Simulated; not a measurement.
Born–Oppenheimer molecular dynamics of AlBrF$_{2}$H$_{2}$ (6 atoms, charge 0, multiplicity 1). It starts at the highest image of a converged band, a first-order saddle point between two minima.

These are results of RKS r2SCANh/def2-SVP, not measurements.

```
ensemble                      : NVE (velocity Verlet)
time step                     : 0.5 fs
steps asked                   : 200
starting velocities drawn for : 300 K
seed                          : 5876
```

First frame:

```xyz
6
Properties=species:S:1:pos:R:3
Al -0.582 -0.217 0.149
Br 1.970 -0.295 -0.278
F -1.275 -1.165 -1.016
F -0.792 -0.557 1.754
H 1.014 0.899 -0.374
H -0.335 1.335 -0.235
```

(1) What does the run give?

(2) What happens to the structure?

(3) How do temperature and energy run in time?

Results:

(1) All steps were run.

```yaml
steps_done: 200
time_covered: 100 fs
mean_temperature_over_the_second_half: 364 K
spread_of_the_potential_energy_over_the_second_half: 8.2 meV per atom
mean_potential_energy_of_the_second_half_above_the_start: -5.5 meV per atom
```

The conserved energy stayed within 0.17 meV per atom of its start (net change -0.04 meV per atom), so the integration is sound. A run of 0.1 ps of so small a system gives no equilibrium averages. The orbitals stay closed-shell, which can raise the energy where a bond breaks towards radicals; this wasn't checked here.

(2) The step under study would form Al1–H6, Br2–H5 and break Al1–Br2, H5–H6. These pairs go: Al1–H6 1.62 → 1.58 Å, Br2–H5 1.53 → 1.40 Å, Al1–Br2 2.59 → 3.15 Å, H5–H6 1.43 → 3.88 Å. In the last frame they stand as after the step (other bonds may differ from the relaxed reactants and products). It ends as AlF2H + BrH. Pairs count as bonded within 1.25 times the sum of covalent radii (0.12 Å more for H–H). Another seed would give other details.

(3) 
```
time (fs)  T (K)  potential energy less start (eV)  conserved less start (meV/atom)
      0.0    300                             0.000                             0.00
      8.0    233                             0.035                             0.01
     16.0    283                             0.009                             0.02
     24.0    294                             0.003                             0.01
     32.0    296                             0.003                             0.11
     40.0    489                            -0.097                             0.11
     48.0    546                            -0.127                             0.05
     56.0    440                            -0.072                             0.08
     64.0    300                             0.001                             0.16
     72.0    263                             0.020                             0.13
     80.0    307                            -0.003                             0.02
     88.0    297                             0.002                             0.08
     96.0    165                             0.071                             0.16
```

Run time: 3.5 min on 2 threads of AMD EPYC 9R45 96-Core Processor (Zen 5) (shared host), peak memory 0.22 GiB.
